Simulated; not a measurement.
Results of a calculation; reference values are marked as such.
Q: All-electron atom: Fm in [Rn] 5f12 7s1 7p1 (not the ground configuration). Level of theory: Dirac Kohn-Sham, PBE, spin-unpolarised, spherical densities, point nucleus; open shells fill j = l - 1/2 first (a radial shooting solver on a logarithmic mesh with Libxc functionals). Some entries of the table are withheld. Estimate them.

orbital,occ.,eigenvalue (hartree),<r> (bohr),r(max) (bohr)
1s1/2,2,-5239.288,0.01196,0.006885
2s1/2,2,-1010.837,0.04936,0.04243
2p1/2,2,-976.5892,0.03949,0.02950
2p3/2,4,-761.3700,0.05089,0.03955
3s1/2,2,-261.6875,(1),0.1205
3p1/2,2,-246.2492,0.1208,0.1110
3p3/2,4,-195.5714,0.1412,0.1307
3d3/2,4,-172.2198,0.1211,0.09984
3d5/2,6,-162.5040,0.1270,0.1049
4s1/2,2,-69.76328,0.2788,0.2672
4p1/2,2,-62.66532,0.2759,(2)
4p3/2,4,-48.90796,0.3148,(3)
4d3/2,4,-37.96802,0.3084,0.2864
4d5/2,6,-35.53112,0.3195,0.2967
4f5/2,6,-21.11521,0.3022,0.2476
4f7/2,8,-20.43844,0.3075,0.2520
5s1/2,2,-16.02006,0.5668,0.5436
5p1/2,2,-13.10555,0.5843,0.5551
5p3/2,4,-9.54596,0.6660,0.6293
5d3/2,4,-5.34841,0.7283,(4)
5d5/2,6,-4.82357,0.7563,(5)
6s1/2,2,-2.24219,1.254,1.142
6p1/2,2,-1.38353,1.402,1.239
6p3/2,4,-0.84585,1.693,1.462
5f5/2,6,-0.26350,1.102,0.8180
5f7/2,6,-0.19176,1.151,0.8359
7s1/2,1,-0.17861,3.760,3.138
7p1/2,1,-0.07020,5.157,(6)
7p3/2,0,-0.04555,6.295,(7)

A: 
(1) 3s1/2 <r> (bohr): 0.1292
(2) 4p1/2 r(max) (bohr): 0.2626
(3) 4p3/2 r(max) (bohr): 0.2999
(4) 5d3/2 r(max) (bohr): 0.6660
(5) 5d5/2 r(max) (bohr): 0.6892
(6) 7p1/2 r(max) (bohr): 4.203
(7) 7p3/2 r(max) (bohr): 5.120

Cost: the calculation behind this took 0.22 s of wall time on one thread (processor not recorded).
